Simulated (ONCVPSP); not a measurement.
# Ac (Z = 89): one change to an ONCV potential, before and after

```
Element                 : actinium (Ac)
Generator               : ONCVPSP 4.0.1
Type                    : optimised norm-conserving Vanderbilt (ONCV)
Functional              : PBEsol
Relativity              : fully relativistic
Frozen core             : [Xe] 4f14 5d10
Valence charge          : 11
Reference configuration : 6s2 6p6 6d1 7s1.5 7p0.5
Partial waves           : 6s+7s: rc 2.45 bohr, ncon 3, nbas 8, qcut 5.6 1/bohr, 2 projectors; 6p+7p: rc 3.70 bohr, ncon 5, nbas 9, qcut 3.3 1/bohr, 2 projectors; 6d: rc 4.00 bohr, ncon 4, nbas 8, qcut 4.6 1/bohr, 2 projectors, debl 0.4 Ha; f scattering state at 0.05 Ha: rc 3.30 bohr, ncon 3, nbas 7, qcut 3.5 1/bohr, 2 projectors, debl 3.7 Ha
Local potential         : polynomial inside 2.05 bohr (lpopt 5, dvloc0 0 Ha)
Core correction         : Teter function, fcfact 4.5, rcfact 1.15
```

Open shells are filled in proportion to 2j + 1.

In the f channel the program set the typed energies aside and used -0.012, 3.688 Ha (j = l + 1/2; the other j can differ).

All-electron outer shells of the reference configuration (PBEsol, scalar-relativistic, ld1.x):

```tsv
shell	level (eV)	outermost node (bohr)	outermost maximum (bohr)
5d	-80.78	0.45	0.86
6s	-41.32	0.83	1.45
6p	-20.80	0.95	1.75
7s	-4.37	1.90	3.71
6d	-2.76	1.17	2.62
7p	-1.49	2.39	5.14
```

Change: p: rc 5.32.

Cutoffs: the cutoffs (Ha) at which the residual kinetic energy of the hardest occupied pseudo-wave falls to 1 and 0.1 mHa per electron; they do not see the model core or the augmentation charge, which bear on the density cutoff. Errors are all-electron minus pseudo energies relative to the spin-unpolarised reference configuration.

Q: What does the change do?

A: The potential gets neither clearly harder nor softer (9.9 Ha and 12 Ha → 9.9 Ha and 12 Ha); the s channel sets the loose cutoff, while the largest relative change is in p, which becomes softer; the lowest positive-energy flag moves from s at 77.2 eV to p3/2 at 27.3 eV; of the 3 tests that both files solve, the error grows in 1 and shrinks in 0 by more than 15 % and 0.3 meV (median size 0.3 → 0.3 meV); neither file shows a bound ghost.

| quantity | base | changed |
| --- | --- | --- |
| cutoff, loose | 9.9 Ha | 9.9 Ha |
| cutoff, tight | 12 Ha | 12 Ha |
| loose cutoff by channel | s 9.9 Ha, p 4.4 Ha, d 4.4 Ha | s 9.9 Ha, p 3.3 Ha, d 4.4 Ha |
| bound ghosts | none | none |
| GHOST(+) flags under 300 eV | s at 77.2 eV, f7/2 at 108.7 eV, f5/2 at 109.0 eV | p3/2 at 27.3 eV, s at 77.2 eV, f7/2 at 108.7 eV, f5/2 at 109.0 eV |
| tests with a reliable result | 3 of 4 | 3 of 4 |
| error for 6s2 6p6 6d1 7s2 7p0, meV [ΔE -1.40 eV] | -0.1 | -0.2 |
| error for 6s2 6p6 6d1 7s1 7p0, meV [ΔE 4.90 eV] | -0.3 | +0.3 |
| error for 6s2 6p6 6d1 7s0 7p0, meV [ΔE 16.13 eV] | -1.5 | -16 |
| s: phases at 2.48 bohr within 0.05 rad from the reference energy up to (Ha; the scan ends near 5) | 2.7 | 2.7 |
| d5/2: phases at 4.06 bohr within 0.05 rad from the reference energy up to (Ha; the scan ends near 5) | 2.1 | 2.1 |
| d3/2: phases at 4.06 bohr within 0.05 rad from the reference energy up to (Ha; the scan ends near 5) | 2.1 | 2.1 |
| f7/2: phases at 3.35 bohr within 0.05 rad from the reference energy up to (Ha; the scan ends near 5) | 0.0 | 0.0 |
| f5/2: phases at 3.35 bohr within 0.05 rad from the reference energy up to (Ha; the scan ends near 5) | 0.0 | 0.0 |
| rms error of d²Exc/dni dnj with the model core, mHa | 3.49 | 3.36 |

Base: The cutoffs count occupied waves only; projector 2 of the f channel, the hardest unoccupied one, needs 27 Ha at the loose tolerance. Changed file: The cutoffs count occupied waves only; projector 2 of the f channel, the hardest unoccupied one, needs 27 Ha at the loose tolerance.

Of two timed runs behind this, the shorter took 16 s of wall time and the longer 21 s, on one thread (processor not recorded).
